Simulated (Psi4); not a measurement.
H$_{3}$GeNO (SMILES [NH2][Ge][OH]), singlet, at a GFN2-xTB geometry.

Psi4 was given this input:
```
memory 2 GB

molecule {
0 1
  Ge   -0.20480365    0.05078791    0.40501553
  O     0.77506469    1.25477700   -0.45492660
  H     1.18266181    1.09672045   -1.30342499
  N    -0.09672543   -1.31767246   -0.80809154
  H     0.39226430   -1.32691113   -1.69166428
  H    -0.54464877   -2.20953138   -0.66935404
}

set basis cc-pvdz

energy('scf')
print_variables()
```

What does this run give for the dipole moment, nuclear repulsion energy, total energy?


```yaml
dipole_moment: 2.66 D
nuclear_repulsion_energy: 188.4684 Eh
total_energy: -2205.9003 Eh
```
